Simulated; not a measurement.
Reaction (silylene formation by 1,1-elimination): `CO[SiH2]CO` → CH₃OH + `CO[SiH]`

Computed with an electronic-structure code on PBE0-D4/def2-TZVP structures; ΔE is electronic, products minus reactants. CCSD(T)/CBS is the MP2 limit (def2-TZVPP, def2-QZVPP) plus CCSD(T) − MP2 in def2-TZVPP, frozen cores. This one scheme is used for every species. DFT in def2-TZVPP. HSE06 is defined as in plane-wave codes. Each species was taken in one conformer, which may not be the lowest.

| level | ΔE (kJ/mol) | difference from CCSD(T)/CBS |
| --- | --- | --- |
| HSE06-D4 | 171.1 | 7.3 |
| CAM-B3LYP-D4 | 164.5 | 0.7 |
| ωB97X-V | 173.7 | 9.9 |
| r2SCAN | 176.5 | 12.7 |
| LC-ωPBE | 177.5 | 13.7 |
| HF/def2-SVP | 147.3 | -16.5 |
| CCSD/def2-SVP | 144.9 | -18.9 |
| CCSD(T)/def2-TZVPP | 158.1 | -5.7 |
| HF/def2-QZVPP | 149.8 | -14.0 |
| MP2/CBS(def2) | 178.3 | 14.5 |
| CCSD(T)/CBS | 163.8 | 0 |

Largest T1 diagnostic among the species: 0.015.

In def2-TZVPP, CCSD(T) changes the Hartree–Fock value by +8.2 kJ/mol (the triples alone add +1.9 kJ/mol) and MP2 changes it by +22.7 kJ/mol. From PBE to PBE0 (25 % exact exchange), in def2-TZVPP and without D4, ΔE moves by +13.4 kJ/mol.

CCSD(T)/CBS has its own doubt, a few kJ/mol and more with outer-core shells, so smaller differences from it don't rank the levels.

Wall times of runs on species here (6 to 13 atoms): PBE0-D4/def2-TZVPP single point (3 runs), 1.2 to 2.7 s each on 2 to 4 threads; CCSD(T)/def2-QZVPP single point, 87 s on 2 threads. The processor was Arm Neoverse V2 (where recorded). Some hosts were shared, and the program was a development build.
